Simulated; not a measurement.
Several starts with the same atoms were relaxed. Hf(OH)4. Multiplicity 3 throughout.

Atoms are numbered as in this geometry, which each start damages in one way:

```xyz
9

Hf     0.0315    -0.2137    -0.0353
O      1.5454    -0.4388    -1.1087
H      2.1480     0.3134    -1.1320
O      0.4427     0.0122     1.7732
H      0.3487     0.9375     2.0292
O     -0.6172     1.4451    -0.6073
H     -1.0808     1.3845    -1.4536
O     -1.3101    -1.5126    -0.1567
H     -1.5084    -1.9275     0.6912
```
Charge 0, spin multiplicity 3.

Method: PBE/def2-TZVP with def2 ECPs, unrestricted.

```json
[
 {"": "A", "start": "all coordinates scaled by 1.25", "first stationary point": "minimum", "final structure": "lost Hf–H, Hf–H, Hf–H, Hf–H (bonds: 4 Hf–O, 4 H–O); against B: sorted bond angles differing by up to 16°; H–O–Hf–O torsions 49/62/64/67/70/71° against 7/8/17/37/38°", "point group": "C1 (nearly C2)", "ΔE (kcal/mol)": "1.8"},
 {"": "B", "start": "every atom displaced at random, sigma 0.30 A", "first stationary point": "minimum", "final structure": "lost Hf–H, Hf–H, Hf–H, Hf–H (bonds: 4 Hf–O, 4 H–O)", "point group": "C1", "ΔE (kcal/mol)": "0.0"},
 {"": "C", "start": "every atom displaced at random, sigma 0.10 A", "first stationary point": "minimum", "final structure": "lost Hf–H, Hf–H, Hf–H, Hf–H (bonds: 4 Hf–O, 4 H–O); against B: sorted bond angles differing by up to 15°; H–O–Hf–O torsions 58/64/66/71° against 7/8/17/37/38°", "point group": "C2", "ΔE (kcal/mol)": "1.8"},
 {"": "D", "start": "all coordinates scaled by 0.88", "first stationary point": "minimum", "final structure": "lost Hf–H, Hf–H, Hf–H, Hf–H (bonds: 4 Hf–O, 4 H–O); against B: sorted bond angles differing by up to 15°; H–O–Hf–O torsions 64/65/67/71° against 7/8/17/37/38°", "point group": "C2", "ΔE (kcal/mol)": "1.8"}
]
```

ΔE is the electronic energy of the final structure above the lowest one found. Bonds are judged by distance (1.2 times the sum of covalent radii, 1.32 for bridging hydrogen, 1.5 where pieces are held stiffly; atoms across a flat four-ring of two O, N, S or halogen bridges, and doubly bridged s-block atoms, are not joined). The four Hf–H contacts listed as lost were never chemical bonds: the bent Hf–O–H groups of the force-field geometry above merely bring H within the distance limit. All four runs keep the Hf(OH)4 connectivity. These are local relaxations, not a global search.
Spin–orbit coupling is left out, which matters for heavy atoms. The multiplicity was held at 3; other spin states were not computed. Hf(OH)4 is a d0 compound with a closed-shell singlet ground state, so these are structures of an excited triplet.
